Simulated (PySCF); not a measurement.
The same groups moved round the core (n-butane trifluoromethyl+silyl). Gas-phase values, no solvent. One relaxed conformer stands for each flexible species; it need not be the lowest. Strings in code marks are SMILES. All members: neutral, multiplicity 1. Level: B3LYP-D3(BJ)/def2-TZVP // B3LYP-D3(BJ)/def2-SVP (PySCF). B3LYP has the VWN-RPA correlation part, as in Gaussian. Delta-SCF ions had no search for a lower state.  The removal energy is E(N − 1 electrons) − E(N electrons) at the parent's geometry; ε(HOMO) is measured against the vacuum level.

```tsv
species	−ε(HOMO) (eV)	vertical ionisation energy (Delta-SCF) (eV)
`C[C@@H]([SiH3])CCC(F)(F)F` (Si–C–C–C torsion -63°, C–C–C–C torsion -176°)	8.26	10.35
`C[C@@H]([SiH3])[C@H](C)C(F)(F)F` (Si–C–C–C torsion 66°)	8.31	10.38
`CC[C@@H]([SiH3])CC(F)(F)F` (C–C–C–Si torsion -63°, Si–C–C–C torsion -64°)	8.32	10.39
`C[C@H]([C@@H](C)[SiH3])C(F)(F)F` (C–C–C–Si torsion 71°)	8.32	10.39
`CC[C@@](C)([SiH3])C(F)(F)F` (C–C–C–Si torsion 56°)	8.48	10.49
`C[C@@H](CC[SiH3])C(F)(F)F` (C–C–C–C torsion -64°, C–C–C–Si torsion -177°)	8.60	10.62
`CCC[C@@H]([SiH3])C(F)(F)F` (C–C–C–C torsion 176°, C–C–C–Si torsion 59°)	8.79	withheld
```

### Question
Fit vertical ionisation energy (Delta-SCF) = a + b·x to the 6 complete rows by least squares, with x = −ε(HOMO) in eV. Give a, b and the rms residual, and predict the withheld value.

### Answer
Means of the 6 rows: x̄ = 8.3817, ȳ = 10.437 eV. Σ(x − x̄)² = 0.084883 and Σ(x − x̄)(y − ȳ) = 0.065633, so b = 0.773 and a = ȳ − b·x̄ = 3.958 eV. The rms residual is 0.011 eV. At x = 8.79 the line gives 10.75 eV, outside the range of the fitted rows. The run for `CCC[C@@H]([SiH3])C(F)(F)F` (C–C–C–C torsion 176°, C–C–C–Si torsion 59°) gave 10.82 eV, so the line is off by 0.07 eV, more than twice the rms residual.

Codes: PySCF.
